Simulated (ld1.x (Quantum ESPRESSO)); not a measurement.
## Before and after: TM semilocal potential for polonium (Po)

```json
{
 "Element": "Po",
 "Generator": "ld1.x (Quantum ESPRESSO) 7.5",
 "Type": "norm-conserving Troullier–Martins (semilocal form)",
 "Functional": "PBE",
 "Relativity": "scalar-relativistic",
 "Frozen core": "[Xe] 4f14",
 "Valence charge": "16",
 "Reference configuration": "5d10 6s2 6p4",
 "Partial waves": "6p (bound): rc 2.05 bohr; 5d (bound): rc 1.40 bohr; 6s (bound): rc 1.35 bohr",
 "Local potential": "the s channel",
 "Core correction": "Bessel-smoothed model core, default radius (core density twice the valence density)"
}
```

Change: form changed from semilocal to separable (Kleinman–Bylander), still TM.

Cutoffs: the cutoffs (Ry, on a coarse ladder) from which the occupation-weighted sum of valence levels, in a spherical-Bessel basis at the reference potential, stays within 10 and 1 mRy of its value at 400 Ry; they do not see the model core or the augmentation charge, which bear on the density cutoff. Errors are all-electron minus pseudo energies relative to the spin-unpolarised reference configuration.

**Question.** What does the change do?

**Answer.** The potential gets neither clearly harder nor softer (120 Ry and 200 Ry → 120 Ry and 200 Ry); of the 7 tests that both files solve, the error grows in 4 and shrinks in 0 by more than 15 % and 0.3 meV (median size 7.3 → 10.5 meV); the range in which the p phases agree widens (upper end 3.8 → at the end of the scan); the range in which the d phases agree narrows (upper end 2.2 → 1.1); neither file shows a bound ghost. In the semilocal form every listed channel keeps its own potential, so the choice of the local channel does not act on these tests. It acts once the file is put into the separable form. A semilocal file is local in each channel, so a ghost entry of none says nothing of the separable form that plane-wave codes build from it.

```tsv
quantity	base	changed
cutoff, loose	120 Ry	120 Ry
cutoff, tight	200 Ry	200 Ry
bound ghosts	none	none
error for 5d10 6s2 6p3, meV [ΔE 9.21 eV]	-3.0	-3.8
error for 5d10 6s2 6p2, meV [ΔE 26.20 eV]	-7.3	-11
error for 5d10 6s2 6p1, meV [ΔE 51.71 eV]	-17	-23
error for 5d10 6s2 6p3.5, meV [ΔE 3.69 eV]	-1.4	-1.6
error for 5d10 6s0 6p6, meV [ΔE 23.23 eV]	-113	-128
error for 5d10 6s2 6p4.3, meV [ΔE -1.38 eV]	+0.7	+0.7
error for 5d9 6s2 6p5, meV [ΔE 29.35 eV]	-33	-82
s: phases at 2.25 bohr within 0.05 rad from the reference energy up to (Ry; the scan ends near 5)	-0.4	-0.4
p: phases at 2.25 bohr within 0.05 rad from the reference energy up to (Ry; the scan ends near 5)	3.8	to the end of the scan
d: phases at 2.25 bohr within 0.05 rad from the reference energy up to (Ry; the scan ends near 5)	2.2	1.1
```

Timing: of two timed runs behind this, the shorter needed 1.7 s of wall time and the longer 1.8 s, on one thread (processor not recorded).
